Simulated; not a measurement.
Consider the hydrogenolysis of the Si–S bond: `C[Si]1(S)CO1` + H₂ → `C[SiH]1CO1` + H₂S.

Isolated molecules relaxed with PBE0-D4/def2-TZVP; ΔE leaves out vibrations. CCSD(T)/CBS is the MP2 limit (def2-TZVPP, def2-QZVPP) plus CCSD(T) − MP2 in def2-TZVPP, frozen cores. This one scheme is used for every species. Functionals use def2-TZVPP. Each species was taken in one conformer, which may not be the lowest.

CCSD(T)/CBS gives +52.8 kJ/mol.

(1) Another level gave +47.7 kJ/mol. Which?
A. r2SCAN/def2-TZVPP
B. PBE0/def2-TZVPP
C. CCSD/def2-TZVPP
D. HF/def2-TZVPP

Largest T1 diagnostic among the species: 0.013.

Results:

(1) B. PBE0 47.7, CCSD/def2-TZVPP 43.2, r2SCAN 56.3, HF/def2-TZVPP 27.7 kJ/mol.

In def2-TZVPP, CCSD(T) changes the Hartree–Fock value by +21.3 kJ/mol (the triples alone add +5.9 kJ/mol) and MP2 changes it by +31.5 kJ/mol. The D4 term adds +12.0 kJ/mol with B3LYP and +6.6 kJ/mol with PBE0; it sums over pairs of atoms, weighted by their polarisabilities, and B3LYP, whose exchange is more repulsive, gets the larger term.

B3LYP here is the variant with VWN-RPA as its local correlation; programs differ in this.

CCSD(T)/CBS has its own doubt, a few kJ/mol and more with outer-core shells, so smaller differences from it don't rank the levels.

Wall-clock times of runs on species here (2 to 11 atoms): PBE0-D4/def2-TZVPP single point (4 runs), 0.05 to 3.1 s each; CCSD(T)/def2-TZVPP single point (4 runs), 0.1 s to 2 min each. They ran on 2 to 4 threads of Arm Neoverse V2 (where recorded). Some hosts were shared, so the times are rough. The program was a development build.
